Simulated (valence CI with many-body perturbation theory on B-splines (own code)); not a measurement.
**E1 transitions of Pa85+**

Level of theory: valence CI with perturbative core correlation (CI+MBPT): four valence electrons over a frozen Dirac-Fock core [He], a basis of 11 s, 11 p, 9 d, 7 f, 5 g, 2 h, 1 i functions for each j, with the one-electron correlation potential Σ1, the two-electron term Σ2, the three-electron term Σ3, Breit, model QED; selected CI, second order for the rest (own B-spline code, finite nucleus).

No measured spectrum was set against this ion. As an estimate, large intervals hold to a few tenths of a per cent, small ones and those within an open d or f shell to about a per cent. Among the levels kept, up to 310 cm⁻¹ of a level comes from second order outside the variational space, and about a tenth of that is noise between levels of different J, which matters for small intervals.

Lines 1 to 50 of 254 in falling wavelength, among levels below 1679.1 Ry, chosen from the strongest by gf and those to the six lowest levels. Wavelengths and rates use the calculated energies. Electric multipoles are in the length gauge, E1 and E2 with the static RPA response of the core. Weak lines are less certain than strong ones. Lines between different terms over intervals too small for the method are left out, as are lines whose strength nearly cancels. The highest levels of a list are the least certain.

Levels are named by their leading jj configuration (3d3/2^4 stands for four electrons in 3d with j = 3/2), which in mixed levels can hold well under half, so a name can repeat and another be missing. Letters in brackets count levels of one name in rising energy.

```tsv
λ vac (Å)	Upper	Lower	A (s⁻¹)	S (a.u.) with core polarisation	S without
36.92	(2s 2p1/2 2p3/2^2) J=2 [a]	(2s^2 2p3/2^2) J=2	4.63e+09	5.75e-04	5.76e-04
34.54	(2s 2p1/2^2 3d5/2) J=3	(2s 2p1/2^2 3p3/2) J=2	2.71e+11	3.85e-02	3.85e-02
33.98	(2s^2 2p1/2 3d5/2) J=2	(2s^2 2p1/2 3p3/2) J=1	1.64e+11	1.59e-02	1.59e-02
33.76	(2s^2 2p3/2 3d5/2) J=3	(2s^2 2p3/2 3p3/2) J=2	2.07e+11	2.75e-02	2.75e-02
33.15	(2s^2 2p1/2 3d5/2) J=3	(2s^2 2p1/2 3p3/2) J=2	2.83e+11	3.57e-02	3.57e-02
32.97	(2s 2p1/2^2 3d5/2) J=2	(2s 2p1/2^2 3p3/2) J=1	2.70e+11	2.39e-02	2.39e-02
32.87	(2s^2 2p3/2 3d5/2) J=4	(2s^2 2p3/2 3p3/2) J=3	3.17e+11	5.00e-02	5.00e-02
32.44	(2s 2p1/2 2p3/2^2) J=3	(2s^2 2p3/2^2) J=2	2.38e+10	2.81e-03	2.82e-03
31.91	(2s^2 2p3/2 3d5/2) J=2	(2s^2 2p3/2 3p3/2) J=1	2.02e+11	1.62e-02	1.62e-02
29.77	(2s 2p1/2^2 2p3/2) J=2	(2s^2 2p1/2 2p3/2) J=2	2.64e+10	1.72e-03	1.72e-03
28.62	(2s 2p1/2^2 2p3/2) J=2	(2s^2 2p1/2 2p3/2) J=1	3.16e+10	1.83e-03	1.83e-03
24.42	(2s 2p1/2 2p3/2^2) J=1 [a]	(2s^2 2p3/2^2) J=2	5.19e+10	1.12e-03	1.12e-03
24.18	(2s 2p1/2 2p3/2^2) J=2 [b]	(2s^2 2p3/2^2) J=2	3.93e+10	1.37e-03	1.37e-03
23.21	(2s 2p1/2^2 2p3/2) J=1	(2s^2 2p1/2 2p3/2) J=2	9.53e+10	1.76e-03	1.77e-03
22.50	(2s 2p1/2^2 2p3/2) J=1	(2s^2 2p1/2 2p3/2) J=1	2.06e+10	3.48e-04	3.49e-04
10.49	(2s 2p1/2 2p3/2 3d3/2) J=3 [b]	(2s 2p1/2 2p3/2 3p1/2) J=2 [b]	3.68e+12	1.47e-02	1.47e-02
10.43	(2s^2 2p1/2 3d3/2) J=1	(2s^2 2p1/2 3p1/2) J=0	4.79e+12	8.06e-03	8.06e-03
10.40	(2s 2p1/2 2p3/2 3d3/2) J=2 [b]	(2s 2p1/2 2p3/2 3p1/2) J=2 [b]	5.00e+12	1.39e-02	1.39e-02
10.29	(2s 2p1/2 2p3/2 3d3/2) J=1 [b]	(2s 2p1/2 2p3/2 3p1/2) J=2 [b]	6.47e+12	1.04e-02	1.05e-02
10.20	(2s^2 2p3/2 3d3/2) J=2	(2s^2 2p3/2 3p1/2) J=2	3.79e+12	9.91e-03	9.91e-03
10.19	(2s^2 2p3/2 3d3/2) J=2	(2s^2 2p3/2 3p1/2) J=1	3.87e+12	1.01e-02	1.01e-02
10.16	(2s 2p1/2^2 3d3/2) J=1	(2s 2p1/2^2 3p1/2) J=0	5.32e+12	8.27e-03	8.27e-03
10.16	(2s 2p1/2 2p3/2 3d3/2) J=2 [a]	(2s 2p1/2 2p3/2 3p1/2) J=2 [a]	3.79e+12	9.81e-03	9.81e-03
10.14	(2s 2p1/2^2 3d3/2) J=1	(2s 2p1/2^2 3p1/2) J=1	2.75e+12	4.24e-03	4.24e-03
10.12	(2s^2 2p3/2 3d3/2) J=3	(2s^2 2p3/2 3p1/2) J=2	7.88e+12	2.82e-02	2.82e-02
10.10	(2s 2p1/2^2 3p3/2) J=1	(2s 2p1/2^2 3s) J=0	7.74e+12	1.18e-02	1.18e-02
10.10	(2s 2p1/2^2 3d3/2) J=2	(2s 2p1/2^2 3p1/2) J=1	7.93e+12	2.02e-02	2.02e-02
10.09	(2s 2p1/2 2p3/2 3p3/2) J=1 [a]	(2s 2p1/2 2p3/2 3s) J=1 [a]	9.12e+12	1.39e-02	1.39e-02
10.07	(2s 2p1/2 2p3/2 3d3/2) J=3 [a]	(2s 2p1/2 2p3/2 3p1/2) J=2 [a]	7.17e+12	2.53e-02	2.53e-02
10.07	(2s 2p1/2 2p3/2 3d3/2) J=2 [a]	(2s 2p1/2 2p3/2 3p1/2) J=1 [a]	3.98e+12	1.00e-02	1.00e-02
10.07	(2s^2 2p1/2 3d3/2) J=2	(2s^2 2p1/2 3p1/2) J=1	8.01e+12	2.02e-02	2.02e-02
10.06	(2s^2 2p3/2 3d3/2) J=1	(2s^2 2p3/2 3p1/2) J=1	6.57e+12	9.91e-03	9.91e-03
10.05	(2s^2 2p1/2 3d5/2) J=2	(2s 2p1/2^2 3s) J=1	1.66e+12	4.16e-03	4.16e-03
10.04	(2s 2p1/2 2p3/2 3d3/2) J=4	(2s 2p1/2 2p3/2 3p1/2) J=3	8.02e+12	3.61e-02	3.61e-02
10.02	(2s 2p1/2 2p3/2 3d3/2) J=1 [a]	(2s 2p1/2 2p3/2 3p1/2) J=1 [a]	6.83e+12	1.02e-02	1.02e-02
10.02	(2s 2p1/2 2p3/2 3p3/2) J=2 [b]	(2s 2p1/2 2p3/2 3s) J=2 [b]	7.28e+12	1.81e-02	1.81e-02
9.996	(2s^2 2p3/2 3p3/2) J=1	(2s^2 2p3/2 3s) J=1	9.90e+12	1.46e-02	1.46e-02
9.991	(2s 2p1/2 2p3/2 3p3/2) J=2 [c]	(2s 2p1/2 2p3/2 3s) J=1 [c]	1.01e+13	2.48e-02	2.48e-02
9.991	(2s^2 2p3/2 3d3/2) J=0	(2s^2 2p3/2 3p1/2) J=1	8.12e+12	4.00e-03	4.00e-03
9.980	(2s 2p1/2 2p3/2 3d3/2) J=0	(2s 2p1/2 2p3/2 3p1/2) J=1 [a]	8.42e+12	4.13e-03	4.13e-03
9.977	(2s 2p1/2 2p3/2 3p3/2) J=3 [c]	(2s 2p1/2 2p3/2 3s) J=2 [c]	9.96e+12	3.42e-02	3.42e-02
9.963	(2s 2p1/2 2p3/2 3d3/2) J=3 [b]	(2s 2p1/2 2p3/2 3p1/2) J=3	3.96e+12	1.35e-02	1.35e-02
9.929	(2s 2p1/2 2p3/2 3p3/2) J=2 [a]	(2s 2p1/2 2p3/2 3s) J=1 [a]	5.23e+12	1.26e-02	1.26e-02
9.920	(2s 2p1/2 2p3/2 3p3/2) J=4	(2s 2p1/2 2p3/2 3s) J=3	1.14e+13	4.95e-02	4.95e-02
9.908	(2s^2 2p3/2 3p3/2) J=3	(2s^2 2p3/2 3s) J=2	1.24e+13	4.16e-02	4.16e-02
9.900	(2s 2p1/2 2p3/2 3p3/2) J=3 [b]	(2s 2p1/2 2p3/2 3s) J=2 [b]	4.72e+12	1.58e-02	1.58e-02
9.888	(2s 2p1/2 2p3/2 3p3/2) J=3 [a]	(2s 2p1/2 2p3/2 3s) J=2 [a]	1.23e+13	4.09e-02	4.09e-02
9.886	(2s 2p1/2 2p3/2 3d3/2) J=2 [b]	(2s 2p1/2 2p3/2 3p1/2) J=3	2.03e+12	4.84e-03	4.84e-03
9.859	(2s 2p1/2 2p3/2 3p3/2) J=1 [b]	(2s 2p1/2 2p3/2 3s) J=2 [b]	9.98e+12	1.42e-02	1.42e-02
9.837	(2s^2 2p1/2 3d3/2) J=1	(2s^2 2p1/2 3p1/2) J=1	3.04e+12	4.28e-03	4.28e-03
```

Run time: the calculation behind this took 3.1 min on one thread of Arm Neoverse V2. The host was shared with other jobs.
